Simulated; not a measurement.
Lr XIV, configuration [Xe] 4f14 5d10 5f8 6s1 6p3 (not the ground configuration).

Calculated with a radial shooting solver on a logarithmic mesh with Libxc functionals: scalar-relativistic Kohn-Sham, PBEsol, spin-polarised, spherical densities, finite nucleus; open shells are filled with parallel spins first (spin-orbit coupling, left out, can overturn this in heavy ions); Fermi nuclear charge, rms radius 5.95 fm (estimated from 0.836 A^(1/3) + 0.57 fm).

Energy parts (hartree):
part                       energy
total                 -37431.1683
kinetic                46534.7546
electron-nucleus      -96260.4680
Hartree                12858.5948
exchange-correlation    -564.0497

Orbitals (lengths in bohr, moments of r in powers of bohr; r(max) is where P^2 peaks; r(90%) holds 90 % of the orbital's charge):
orbital  occ.  eigenvalue (hartree)  r(90%)    r(max)      <r^2>
1s up       1             -5657.628  0.0215  0.006495  0.0001870
1s down     1             -5657.612  0.0215  0.006495  0.0001869
2s up       1             -1114.487  0.0754   0.04017   0.002749
2s down     1             -1114.476  0.0754   0.04017   0.002749
2p up       3             -884.8840  0.0761   0.03567   0.002641
2p down     3             -884.8707  0.0761   0.03567   0.002641
3s up       1             -298.0453   0.183    0.1148    0.01769
3s down     1             -297.9869   0.183    0.1148    0.01769
3p up       3             -235.8787   0.196    0.1206    0.02000
3p down     3             -235.8163   0.196    0.1206    0.02000
3d up       5             -191.1247   0.186   0.09921    0.01686
3d down     5             -191.0728   0.186   0.09921    0.01685
4s up       1             -87.39694   0.380    0.2543    0.07972
4s down     1             -87.35092   0.380    0.2543    0.07972
4p up       3             -67.17407   0.420    0.2776    0.09651
4p down     3             -67.13123   0.420    0.2777    0.09647
4d up       5             -50.11825   0.443    0.2800     0.1041
4d down     5             -50.07061   0.443    0.2800     0.1040
4f up       7             -33.22730   0.442    0.2381    0.09687
4f down     7             -33.16373   0.442    0.2382    0.09673
5s up       1             -27.39303   0.749    0.5133     0.3172
5s down     1             -27.22177   0.747    0.5127     0.3157
5p up       3             -20.77367   0.855    0.5767     0.4089
5p down     3             -20.56783   0.851    0.5757     0.4060
5d up       5             -14.72791   0.981    0.6369     0.5262
5d down     5             -14.48781   0.975    0.6349     0.5203
5f up       7              -8.99012    1.22    0.7238     0.7685
5f down     1              -8.70500    1.21    0.7178     0.7573
6s up       1             -10.65935    1.45     1.013      1.215
6s down     0             -10.31650    1.46     1.009      1.219
6p up       3              -8.58750    1.67     1.166      1.609
6p down     0              -8.25927    1.69     1.168      1.638

The highest occupied level is 6p up at -233.68 eV. The configuration is held as typed, so some empty levels lie below it. The spin density at the nucleus is 6145 e/bohr^3 (1s -2, 2s 2, 3s -47, 4s 48, 5s -153, 6s 6298).

Timing: the run behind this took 0.94 s on one thread (processor not recorded).
